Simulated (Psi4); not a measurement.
## Nuclear repulsion and electron count by hand

System: H₃S (SMILES [SH3+]), charge +1, singlet, geometry from GFN2-xTB. Level: TPSS/def2-SV(P) (Psi4). Sums are taken with unrounded values, so a last digit can differ.

Coordinates (Å):

```
atom         x         y         z
----  --------  --------  --------
S1     0.10558  -0.00191   0.04614
H2    -0.31822   0.99705  -0.76566
H3    -0.35083  -0.98045  -0.77282
H4    -1.02027   0.01392   0.80030
```

Task: Work out the nuclear repulsion energy and the numbers of alpha and beta electrons.

Result: In atomic units each pair adds Z_i Z_j / r_ij, with r in bohr (1 bohr = 0.529177 Å).
| pair | r (Å) | r (bohr) | Z_i Z_j | term (Eh) |
|---|---|---|---|---|
| S1-H2 | 1.3552 | 2.5609 | 16 | 6.2477 |
| S1-H3 | 1.3552 | 2.5609 | 16 | 6.2477 |
| S1-H4 | 1.3552 | 2.5609 | 16 | 6.2477 |
| H2-H3 | 1.9778 | 3.7375 | 1 | 0.2676 |
| H2-H4 | 1.9778 | 3.7375 | 1 | 0.2676 |
| H3-H4 | 1.9778 | 3.7375 | 1 | 0.2676 |
The sum is 19.5458 Eh; Psi4 gives 19.5458 Eh. The atomic numbers add up to 19, so at charge +1 there are 18 electrons; multiplicity 1 means 0 unpaired, so 9 alpha and 9 beta.
